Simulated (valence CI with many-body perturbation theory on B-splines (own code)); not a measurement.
E1 line list for Ds XCVII

Method: configuration interaction combined with many-body perturbation theory (CI+MBPT): four valence electrons over a frozen Dirac-Fock core [Ne], a basis of 11 s, 11 p, 10 d, 8 f, 5 g, 2 h functions for each j, with the one-electron correlation potential Σ1 (screened to all orders), the two-electron term Σ2, the three-electron term Σ3, Breit, model QED; selected single and double excitations, second order for the rest, scaled by the run's own slope (own B-spline code, finite nucleus).

The last digits are not significant, and no measured levels were compared; by estimate large intervals hold to a few tenths of a per cent, small ones and those within an open d or f shell to about a per cent. Among the levels kept, up to 720 cm⁻¹ of a level comes from second order outside the variational space, and about a tenth of that is noise between levels of different J, which matters for small intervals.

Lines 1 to 50 of 530 in falling wavelength, among levels below 702.63 Ry, chosen from the strongest by gf and those to the six lowest levels. Wavelengths and rates use the calculated energies. Electric multipoles are in the length gauge, E1 and E2 with the static RPA response of the core. Weak lines are less certain than strong ones. Lines between different terms over intervals too small for the method are left out, as are lines whose strength nearly cancels. The highest levels of a list are the least certain.

Levels are named by their leading jj configuration (3d3/2^4 stands for four electrons in 3d with j = 3/2), which in mixed levels can hold well under half, so a name can repeat and another be missing. Letters in brackets count levels of one name in rising energy.

| λ vac (nm) | Upper | Lower | A (s⁻¹) | log gf | Branch % |
| --- | --- | --- | --- | --- | --- |
| 8.907 | (3s 3p1/2^2 4p1/2) J=1 | (3s 3p1/2^2 4s) J=1 | 2.46e+10 | -1.06 | 0.0 |
| 4.813 | (3s 3p1/2 3d3/2 3d5/2) J=5 | (3s^2 3d3/2 3d5/2) J=4 | 2.51e+10 | -1.02 | 0.9 |
| 4.070 | (3s 3p1/2 3p3/2 3d5/2) J=5 | (3s^2 3p3/2 3d5/2) J=4 | 5.13e+10 | -0.85 | 78.6 |
| 4.057 | (3s 3p1/2 3d5/2^2) J=5 | (3s^2 3d5/2^2) J=4 | 6.49e+10 | -0.75 | 1.3 |
| 3.974 | (3s 3p1/2 3d5/2^2) J=3 [a] | (3s^2 3d5/2^2) J=2 | 6.22e+10 | -0.99 | 1.1 |
| 3.963 | (3s 3p1/2^2 3p3/2) J=2 | (3s^2 3p1/2 3p3/2) J=2 | 3.28e+10 | -1.41 | 40.9 |
| 3.922 | (3s 3p1/2 3p3/2 3d5/2) J=3 [b] | (3s^2 3p3/2 3d5/2) J=2 | 5.42e+10 | -1.06 | 0.4 |
| 3.863 | (3s 3p1/2 3p3/2 3d3/2) J=3 [c] | (3s^2 3p3/2 3d3/2) J=3 | 5.77e+10 | -1.04 | 0.0 |
| 3.808 | (3s 3p1/2^2 3p3/2) J=2 | (3s^2 3p1/2 3p3/2) J=1 | 4.69e+10 | -1.29 | 58.4 |
| 3.792 | (3s 3p1/2^2 3d5/2) J=3 | (3s^2 3p1/2 3d5/2) J=2 | 7.09e+10 | -0.97 | 2.6 |
| 3.773 | (3s 3p1/2 3d3/2 3d5/2) J=4 [b] | (3s 3p1/2 3p3/2 3d5/2) J=3 [c] | 4.70e+10 | -1.04 | 0.4 |
| 3.703 | (3s 3p1/2^2 3d3/2) J=1 | (3s^2 3p1/2 3d3/2) J=2 | 8.94e+10 | -1.26 | 60.1 |
| 3.703 | (3s 3p1/2 3d5/2^2) J=4 [b] | (3s^2 3d5/2^2) J=4 | 5.57e+10 | -0.99 | 0.9 |
| 3.675 | (3s 3p1/2 3d5/2^2) J=3 [b] | (3s^2 3d5/2^2) J=4 | 7.30e+10 | -0.99 | 0.9 |
| 3.651 | (3s 3p1/2^2 3d3/2) J=1 | (3s 3p1/2^2 3p3/2) J=1 | 3.85e+10 | -1.64 | 25.9 |
| 3.644 | (3p1/2^2 3d5/2^2) J=4 | (3s 3p1/2 3d5/2^2) J=3 [b] | 9.85e+10 | -0.75 | 1.8 |
| 3.617 | (3p1/2^2 3d5/2^2) J=4 | (3s 3p1/2 3d5/2^2) J=4 [b] | 8.43e+10 | -0.83 | 1.6 |
| 3.574 | (3s 3p1/2^2 3p3/2) J=1 | (3s^2 3p1/2 3p3/2) J=2 | 9.79e+10 | -1.25 | 0.5 |
| 3.572 | (3p1/2^2 3p3/2 3d3/2) J=3 | (3s 3p1/2 3p3/2 3d3/2) J=3 [c] | 7.42e+10 | -1.00 | 0.1 |
| 3.563 | (3s 3p1/2^2 3d5/2) J=2 | (3s^2 3p1/2 3d5/2) J=3 | 1.06e+11 | -1.00 | 3.6 |
| 3.559 | (3s 3p1/2^2 3d3/2) J=2 | (3s^2 3p1/2 3d3/2) J=2 | 8.14e+10 | -1.11 | 45.6 |
| 3.548 | (3p1/2^2 3d3/2 3d5/2) J=3 | (3s 3p1/2 3d3/2 3d5/2) J=3 [b] | 8.00e+10 | -0.98 | 2.7 |
| 3.546 | (3p1/2^2 3d5/2^2) J=2 | (3s 3p1/2 3d5/2^2) J=2 [b] | 1.14e+11 | -0.97 | 1.9 |
| 3.525 | (3s^2 3p1/2 3d3/2) J=2 | (3s^2 3p1/2 3p3/2) J=2 | 3.28e+10 | -1.51 | 99.8 |
| 3.510 | (3s 3p1/2^2 3d3/2) J=2 | (3s 3p1/2^2 3p3/2) J=1 | 2.92e+10 | -1.57 | 16.4 |
| 3.469 | (3s 3p1/2 3p3/2 3d5/2) J=3 [c] | (3s^2 3p3/2 3d5/2) J=4 | 7.77e+10 | -1.01 | 0.1 |
| 3.468 | (3p1/2^2 3p3/2 3d5/2) J=3 | (3s 3p1/2 3p3/2 3d5/2) J=4 [c] | 8.05e+10 | -0.99 | 0.6 |
| 3.448 | (3s 3p1/2^2 3p3/2) J=1 | (3s^2 3p1/2 3p3/2) J=1 | 4.27e+10 | -1.64 | 0.2 |
| 3.413 | (3s 3p3/2 3d3/2^2) J=3 [a] | (3s 3p3/2^2 3d3/2) J=4 | 1.23e+11 | -0.82 | 0.1 |
| 3.412 | (3p1/2^2 3d3/2^2) J=2 | (3p1/2^2 3p3/2 3d3/2) J=2 | 1.11e+11 | -1.01 | 15.7 |
| 3.407 | (3p1/2^2 3d3/2 3d5/2) J=2 | (3p1/2^2 3p3/2 3d5/2) J=3 | 1.07e+11 | -1.03 | 3.4 |
| 3.389 | (3p1/2^2 3d3/2 3d5/2) J=4 | (3s 3p1/2 3d3/2 3d5/2) J=4 [c] | 8.17e+10 | -0.90 | 2.6 |
| 3.388 | (3p1/2^2 3d5/2^2) J=2 | (3s 3p1/2 3d5/2^2) J=3 [a] | 1.75e+11 | -0.82 | 2.9 |
| 3.387 | (3s 3p1/2 3d3/2^2) J=3 | (3s 3p1/2 3p3/2 3d3/2) J=4 | 1.04e+11 | -0.90 | 6.3 |
| 3.381 | (3p1/2^2 3p3/2 3d5/2) J=2 | (3s 3p1/2 3p3/2 3d5/2) J=3 [b] | 1.45e+11 | -0.90 | 0.5 |
| 3.378 | (3p1/2^2 3d3/2^2) J=2 | (3s 3p1/2 3d3/2^2) J=3 | 1.86e+11 | -0.80 | 26.3 |
| 3.374 | (3s 3p1/2 3p3/2 3d3/2) J=2 [b] | (3s 3p1/2 3p3/2^2) J=3 | 1.63e+11 | -0.86 | 0.5 |
| 3.332 | (3p1/2^2 3d5/2^2) J=4 | (3s 3p1/2 3d5/2^2) J=5 | 1.64e+11 | -0.61 | 3.1 |
| 3.322 | (3p1/2^2 3d3/2 3d5/2) J=4 | (3s 3p1/2 3d3/2 3d5/2) J=5 | 1.66e+11 | -0.61 | 5.3 |
| 3.319 | (3p1/2 3p3/2 3d3/2^2) J=2 [b] | (3s 3p3/2 3d3/2^2) J=3 [a] | 1.42e+11 | -0.93 | 0.1 |
| 3.318 | (3s 3p1/2^2 3d3/2) J=1 | (3s 3p1/2^2 3p3/2) J=2 | 2.01e+10 | -2.00 | 13.5 |
| 3.289 | (3p1/2^2 3d3/2 3d5/2) J=3 | (3s 3p1/2 3d3/2 3d5/2) J=4 [b] | 1.57e+11 | -0.75 | 5.3 |
| 3.251 | (3s 3p1/2 3d3/2 3d5/2) J=4 [b] | (3s 3p1/2 3p3/2 3d5/2) J=5 | 1.04e+11 | -0.83 | 0.9 |
| 3.201 | (3s 3p1/2^2 3d3/2) J=2 | (3s 3p1/2^2 3p3/2) J=2 | 1.69e+10 | -1.89 | 9.5 |
| 2.789 | (3s^2 3p1/2 3d3/2) J=1 | (3s^2 3p1/2 3p3/2) J=2 | 2.91e+10 | -1.99 | 0.0 |
| 2.712 | (3s^2 3p1/2 3d3/2) J=1 | (3s^2 3p1/2 3p3/2) J=1 | 2.70e+09 | -3.05 | 0.0 |
| 1.551 | (3s 3p1/2 3d5/2^2) J=3 [b] | (3s^2 3d3/2 3d5/2) J=2 | 3.74e+11 | -1.03 | 4.4 |
| 1.543 | (3p1/2^2 3d5/2^2) J=4 | (3s 3p1/2 3d3/2 3d5/2) J=3 [d] | 4.18e+11 | -0.87 | 7.8 |
| 1.530 | (3s 3p1/2 3d5/2^2) J=4 [b] | (3s^2 3d3/2 3d5/2) J=3 | 8.00e+11 | -0.60 | 13.4 |
| 1.503 | (3s 3p1/2 3d3/2 3d5/2) J=3 [d] | (3s 3p1/2 3p3/2 3d3/2) J=2 [f] | 9.11e+11 | -0.67 | 0.5 |

Question: How does gf follow from A for the line at 3.407 nm?

Answer: gf = 1.4992 × (2J+1)_upper × A / σ², with σ = 2934992 cm⁻¹ and 2J+1 = 5: gf = 0.0929.

The run behind this took 84 s on one thread of Intel Xeon 6975P-C (Granite Rapids). The host was shared with other jobs.
